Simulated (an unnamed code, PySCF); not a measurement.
Isomers of CH6GaN: 1 is [CH3][GaH][NH2], 2 is C[NH][GaH2]; one conformer of each (the lowest of an xTB search), B3LYP-D3(BJ)/def2-TZVP minima.
Isomer 1 (charge 0, multiplicity 1):
```xyz
9

C     -1.47434    -0.28693     0.13629
Ga     0.22605     0.71592     0.16182
N      1.77458    -0.22705    -0.08222
H     -1.30599    -1.35076    -0.03151
H     -2.12728     0.09056    -0.65287
H     -2.00305    -0.16374     1.08334
H      0.40400     2.25839     0.37171
H      2.69258     0.18630    -0.08666
H      1.81346    -1.22267    -0.22848
```
Isomer 2 (charge 0, multiplicity 1):
```csv
atom,x (Å),y (Å),z (Å)
C,-1.2755,0.1582,0.1419
N,-0.0159,-0.5642,0.1384
Ga,1.6673,0.1157,-0.0492
H,-1.9381,-0.1609,-0.6707
H,-1.8211,0.0346,1.0843
H,-1.0879,1.2249,0.0105
H,-0.1316,-1.5595,0.2569
H,2.8406,-0.9139,-0.0128
H,1.7623,1.6650,-0.2279
```

No zero-point or thermal terms.

Correlated levels freeze the cores. CBS: X⁻³ extrapolation of the correlation energy, Hartree–Fock from the larger set.

The values were computed with the unnamed code (Gaussian basis) for Hartree–Fock, density functionals and correlated methods; PySCF for the dispersion terms. Values without a source in brackets are computed.

PBE/def2-TZVPP gives 0.714 eV for the electronic energy of isomer 2 less that of isomer 1.

**Question.** Predict the shift from PBE, with its sign, for: PBE-D3(BJ)/def2-TZVPP, r2SCAN/def2-TZVPP, PBE0/def2-TZVPP, wB97M-V/def2-TZVPP, B2PLYP/def2-TZVPP, MP2/CBS(cc-pVTZ, cc-pVQZ), MP2/CBS(cc-pVTZ, cc-pVQZ) + ΔCCSD(T)/cc-pVTZ.

**Answer.** PBE-D3(BJ)/def2-TZVPP -0.007; r2SCAN/def2-TZVPP 0.038; PBE0/def2-TZVPP 0.022; wB97M-V/def2-TZVPP 0.041; B2PLYP/def2-TZVPP 0.032; MP2/CBS(cc-pVTZ, cc-pVQZ) 0.095; MP2/CBS(cc-pVTZ, cc-pVQZ) + ΔCCSD(T)/cc-pVTZ 0.053 eV. 6 of 7 lie above PBE; the widest gap is to MP2/CBS(cc-pVTZ, cc-pVQZ).

The unnamed code is a quantum-chemistry and plane-wave program.
